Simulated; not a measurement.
Ideal-gas functions of F₂H₂NSi (`[NH][SiH](F)F`) radical at 800 K and 1 bar, from a frequency run at PBE0-D4/def2-TZVP.

Molar mass 82.1 g/mol, point group C1 (symmetry number 1), electronic degeneracy 2, moments of inertia 70.41, 73.895, 126.517 u Å². Harmonic wavenumbers (cm⁻¹, unscaled): 139, 268, 305, 367, 704, 769, 828, 841, 947, 979, 2292, 3515.

Use S(trans) = R[1.5 ln M + 2.5 ln T − 1.1517]; rotational temperatures θ = 24.2544 K / I; S(rot) = R[ln(√π/σ · √(T³/θAθBθC)) + 1.5]; for each mode x = 1.438777 ν̃/T, S = R[x/(eˣ − 1) − ln(1 − e⁻ˣ)] and H = RT x/(eˣ − 1); 1 cm⁻¹ = 0.0119627 kJ/mol; R = 8.31446 J/(mol·K).

Problem. By hand: the entropy, in J/(mol·K).

Solution. Translation 184.3. Rotation: θ = 0.3445, 0.3282, 0.1917 K, giving 116.5. Vibration, mode by mode: 19.86, 14.46, 13.41, 11.92, 6.89, 6.25, 5.73, 5.62, 4.82, 4.61, 0.70, 0.11, in all 94.4. Electronic 5.8. Sum 401.0 J/(mol·K).

Problem. By hand: H − E and G − E in kJ/mol, counted from the electronic energy.

Solution. Zero-point energy ½ × 11954 × 0.0119627 = 71.5; thermal vibration 38.3; translation, rotation and pV give 4 RT = 26.6. H − E = 136.4 kJ/mol, and G − E = 136.4 − 800 × 401.0/1000 = -184.4 kJ/mol.

Vibration gives 24 % of the entropy, 19.9 J/(mol·K) of it from the mode under 150 cm⁻¹: soft modes count most, and the harmonic formula is weakest for them. The sum counts one conformer and one mirror image; others add a mixing term.

Wall-clock times of runs on this molecule (6 atoms): PBE0-D4/def2-TZVP relaxation, 49 s; PBE0-D4/def2-TZVP vibrational analysis, 84 s. They ran on 2 threads (processor not recorded). The program was a development build.
